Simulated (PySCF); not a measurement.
An unknown is described by computed data only.

Formula: C6H10N2O2Sn.

- Triplet: lowest triplet excitation (Tamm–Dancoff): 5.62 eV [TDA PBE0/def2-SVPD]
- NMR, other nuclei: isotropic shieldings of nuclei other than C and H, by class: 220 (2 N), 199 (2 O) ppm [GIAO B3LYP/pcSseg-1 (def2-TZVP on Sn)]
- Rotational structure: rotational constants A, B, C: 0.613, 0.604, 0.568 GHz [PBE0-D3(BJ)/def2-SVP]
- UV, first state: lowest singlet excitation: 6.30 eV (197 nm, f = 0.001) [TDDFT PBE0/def2-SVPD]
- 1H NMR: chemical shifts (computed TMS as zero) by class: 1.49 (6 H), 1.06 (4 H) ppm [GIAO B3LYP/pcSseg-1 (def2-TZVP on Sn)]
- Polarisability: 127.6 au [PBE0/def2-SVPD]
- 13C NMR: chemical shifts (computed TMS as zero) by class: 130.8 (2 C), 16.1 (2 C), 10.3 (2 C) ppm [GIAO B3LYP/pcSseg-1 (def2-TZVP on Sn)]
- Dipole: 6.31 D [PBE0/def2-SVPD]
- UV, strongest line: among the 10 lowest singlet transitions: S2 at 6.52 eV (190 nm, f = 0.190) [TDDFT PBE0/def2-SVPD]

Gas-phase values; electronic properties from PySCF, density fitting. Levels stand in brackets. The structure is a single PBE0-D3(BJ)/def2-SVP conformer in the gas phase; no vibrational or solvent corrections. Atoms past krypton carry effective core potentials; spin–orbit coupling is left out. Each NMR value is the plain mean over a class of atoms that symmetry, rotation or inversion makes alike.

Question: Propose a structure and show how it fits.

Answer: 6 carbons fall into 3 classes; from least to most shielded: carbon bonded to N and O (130.8 ppm, 2 C), carbon bonded to C, Sn and 2 H (16.1 ppm, 2 C), carbon bonded to C and 3 H (10.3 ppm, 2 C). Hydrogen classes from least to most shielded: 6 H on 2 like atoms (carbon bonded to C and 3 H) (1.49 ppm), 4 H on 2 like atoms (carbon bonded to C, Sn and 2 H) (1.06 ppm). The other shieldings belong to: 220 ppm, nitrogen bonded to C and Sn; 199 ppm, oxygen bonded to C. By its constants the optimised geometry is a nearly oblate symmetric top. Structure: `C[CH2][Sn]([CH2]C)([N]=C=O)[N]=C=O` (SnEt2(NCO)2). The assignments are read from this structure; whether some other isomer fits the data as well wasn't checked. NMR values of atoms bound to Sn lack the spin–orbit term that these neighbours bring.

Wall-clock times with 21 atoms in the input: B3LYP/pcSseg-1 Sn:def2-TZVP NMR shielding, 1.9 min; TDDFT PBE0/def2-SVPD, 4.7 min; PBE0-D3(BJ)/def2-SVP geometry optimisation, 14 min. They ran on one thread of Arm Neoverse N1. Each time covers all that its run computed. The hosts were shared with other jobs, which can slow a run.
